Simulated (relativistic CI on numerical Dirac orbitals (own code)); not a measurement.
# Energy levels of Lv XCI

These numbers are calculated, not measured: Dirac-Coulomb-Breit CI, KLI orbitals optimised for each configuration, model QED (radiative potential, 1s self-energy scaled to tabulated hydrogen-like ionisation energies up to Z = 110 and extrapolated), unscaled Slater integrals (own radial code, finite nucleus).

CI space (outside the closed core [Ne]): 3s2 3p6 3d8, 3s2 3p5 3d9, 3s2 3p4 3d10, 3s 3p6 3d9, 3p6 3d10, 3s2 3p6 3d7 4s, 3s 3p5 3d10, 3s2 3p6 3d7 4p, 3s2 3p6 3d7 4d, 3s2 3p4 3d9 4s, 3s2 3p5 3d8 4s, 3s2 3p6 3d6 4s2, 3s2 3p6 3d7 4f, 3s2 3p4 3d9 4p, 3s2 3p6 3d6 4s 4p, 3s2 3p5 3d8 4p. Levels of other configurations are missing.

```csv
No.,Configuration,Term,J,E (10³ cm⁻¹),%,Next component (%),Landé g
41,3s2 3p6 3d7 4s,5P,3,39392.6,51,27 3D,1.428
42,3s2 3p6 3d7 4s,1H,5,39410.9,60,39 3H,0.982
43,3s2 3p6 3d7 4s,3P,1,39425.6,49,19 5P,1.405
44,3s2 3p6 3d7 4s,3P,0,39448.0,100,,
45,3s2 3p6 3d7 4s,3P,2,39452.1,42,21 1D,1.218
46,3s2 3p6 3d7 4s,3F,4,39527.1,66,16 3G,1.149
47,3s2 3p6 3d7 4s,3F,3,39543.3,50,26 3G,0.964
48,3s2 3p6 3d7 4s,1F,3,39588.5,43,28 3D,1.137
49,3s2 3p6 3d7 4s,3F,2,39598.7,57,18 1D,0.866
50,3s2 3p6 3d7 4s,3D,1,39875.5,88,6 1P,0.510
51,3s2 3p6 3d7 4s,3D,2,39888.8,53,36 1D,1.092
52,3s2 3p6 3d7 4p,5G°,4,40848.1,34,23 3G°,1.069
53,3s2 3p6 3d7 4p,5F°,3,40853.5,29,23 5D°,1.197
54,3s2 3p6 3d7 4p,3I°,5,40911.3,28,26 3G°,1.048
55,3s2 3p6 3d7 4p,3F°,4,40941.9,24,24 5D°,1.136
56,3s2 3p6 3d7 4p,3F°,2,41009.1,29,19 5G°,0.995
57,3s2 3p6 3d7 4p,3I°,6,41009.4,39,33 1I°,1.023
58,3s2 3p6 3d7 4p,3D°,1,41010.7,38,29 5D°,0.967
59,3s2 3p6 3d7 4p,3D°,2,41023.9,20,19 5P°,1.385
60,3s2 3p6 3d7 4p,3P°,0,41030.6,43,40 5D°,
61,3s2 3p6 3d7 4p,3G°,5,41055.5,60,20 3H°,1.096
62,3s2 3p6 3d7 4p,3D°,3,41083.4,31,20 3F°,1.217
63,3s2 3p6 3d7 4p,3D°,1,41094.1,34,18 5P°,1.281
64,3s2 3p6 3d7 4p,3G°,4,41162.6,31,28 1G°,0.996
65,3s2 3p6 3d7 4p,3F°,3,41176.8,33,28 3G°,1.016
66,3s2 3p6 3d7 4p,1F°,3,41236.5,29,28 3G°,1.028
67,3s2 3p6 3d7 4p,3F°,2,41248.5,25,24 3D°,1.086
68,3s2 3p6 3d7 4p,3F°,2,41500.4,66,21 1D°,0.766
69,3s 3p6 3d9,3D,3,41501.7,100,,1.298
70,3s2 3p6 3d7 4p,3D°,1,41561.7,46,31 1P°,0.843
71,3s 3p6 3d9,1D,2,41705.2,56,43 3D,1.045
72,3s2 3p5 3d9,3F°,2,42022.6,74,20 1D°,0.727
73,3s2 3p5 3d9,3D°,1,42564.5,49,34 1P°,0.805
74,3s2 3p6 3d7 4s,5F,3,43870.2,49,24 3D,1.206
75,3s2 3p6 3d7 4s,5F,2,43882.7,55,14 3F,0.985
76,3s2 3p6 3d7 4s,3F,2,43957.9,38,32 5P,1.239
77,3s2 3p6 3d7 4s,3P,1,43958.9,40,31 5F,1.199
78,3s2 3p6 3d7 4s,3G,5,43966.0,38,29 3H,1.083
79,3s2 3p6 3d7 4s,3H,4,43972.6,45,35 3G,0.939
80,3s2 3p6 3d7 4s,1G,4,44013.0,39,34 3F,1.071
81,3s2 3p6 3d7 4s,3G,3,44023.1,48,30 3F,0.880
82,3s2 3p6 3d7 4s,3P,1,44032.2,41,28 1P,1.528
83,3s2 3p6 3d7 4s,3P,0,44061.3,100,,
84,3s2 3p5 3d8 4s,5G°,6,44327.9,83,16 3H°,1.274
85,3s2 3p6 3d7 4s,3D,3,44397.7,61,15 5P,1.282
86,3s2 3p6 3d7 4s,1D,2,44430.5,37,24 3D,1.009
87,3s2 3p5 3d8 4s,3G°,5,44436.4,67,16 5G°,1.148
88,3s2 3p5 3d8 4s,3D°,3,44539.7,55,18 5P°,1.318
89,3s2 3p5 3d8 4s,3F°,4,44549.0,51,40 5D°,1.305
90,3s2 3p5 3d8 4s,1D°,2,44592.8,32,28 3D°,1.049
91,3s2 3p5 3d8 4s,5F°,5,44601.4,55,39 3G°,1.269
92,3s2 3p5 3d8 4s,3D°,3,44627.9,33,30 1F°,1.112
93,3s2 3p5 3d8 4s,3F°,4,44686.4,46,22 1G°,1.115
94,3s2 3p5 3d8 4s,3P°,0,44818.5,64,26 1S°,
95,3s2 3p5 3d8 4s,3P°,1,44846.2,40,27 3S°,1.533
96,3s2 3p5 3d8 4s,3F°,4,45006.6,46,38 5D°,1.291
97,3s2 3p5 3d8 4s,3D°,3,45039.0,31,25 1F°,1.113
98,3s2 3p5 3d8 4s,3P°,2,45053.7,60,17 3D°,1.403
99,3s2 3p5 3d8 4s,3D°,3,45073.0,60,11 3F°,1.267
100,3s2 3p5 3d8 4s,1D°,2,45104.5,37,23 3D°,1.040
101,3s2 3p5 3d8 4s,1P°,1,45113.5,41,29 3P°,1.057
102,3s2 3p5 3d8 4s,3P°,2,45199.4,45,18 3D°,1.423
103,3s2 3p5 3d8 4s,1P°,1,45239.7,31,29 3D°,1.065
104,3s2 3p6 3d7 4p,5G°,3,45511.2,42,27 3F°,0.971
105,3s2 3p6 3d7 4p,3D°,2,45520.3,26,24 5F°,1.033
106,3s2 3p6 3d7 4p,3D°,1,45586.7,32,28 5D°,1.034
107,3s2 3p6 3d7 4p,3I°,5,45591.6,39,22 1H°,0.950
108,3s2 3p6 3d7 4p,3H°,4,45617.9,34,31 3G°,0.966
109,3s2 3p6 3d7 4p,3D°,2,45627.5,30,21 5D°,1.080
110,3s2 3p6 3d7 4p,5D°,0,45639.6,44,40 3P°,
```

Energies count from the lowest computed level; ° marks odd parity.

The mean weight of the leading LS term, summed over parents, in these 70 levels is 47 %, and that of the leading jj configuration (from the same eigenvectors) 100 %, so jj coupling describes them better and the LS labels are nominal.

At this charge energies of transitions that change n are usually good to better than 1 %, and those within a shell (Δn = 0) to a few per cent.

LS names give the leading component of a level, which can be under half, so a name can repeat, a term be missing and a line seem to break the LS rules.

Timing: the run behind this needed 1.7 s (wall time) on one thread (processor not recorded).
